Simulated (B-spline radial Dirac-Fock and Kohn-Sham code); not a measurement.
Magnetic form factor of the 3d shell of Cf⁷²⁺

System: californium as Cf⁷²⁺, [Ar] 3d8.

Level of theory: configuration-average Dirac-Fock orbitals; a B-spline atomic structure program. ⟨j_K⟩ is the integral of the 3d radial density with the spherical Bessel function j_K(4πsr), s = sin θ/λ.

```
s (Å⁻¹)    ⟨j0⟩    ⟨j2⟩    ⟨j4⟩
      0  1.0000  0.0000  0.0000
   0.09  0.9990  0.0004  0.0000
   0.11  0.9985  0.0006  0.0000
   0.13  0.9979  0.0009  0.0000
   0.16  0.9967  0.0013  0.0000
    0.2  0.9949  0.0020  0.0000
   0.24  0.9927  0.0029  0.0000
    0.3  0.9886  0.0045  0.0000
   0.36  0.9836  0.0065  0.0000
   0.44  0.9757  0.0097  0.0000
   0.54  0.9636  0.0145  0.0001
   0.66  0.9461  0.0213  0.0002
   0.81  0.9199  0.0315  0.0004
   0.99  0.8828  0.0456  0.0009
   1.22  0.8275  0.0662  0.0020
   1.49  0.7540  0.0925  0.0042
```

Radial moments of the shell: ⟨r²⟩ = 0.01727, ⟨r⁴⟩ = 0.0005022, ⟨r⁶⟩ = 2.208e-05 in powers of bohr.

Values without a named source are computed, but for edge energies of neutral atoms, which are taken from tables.
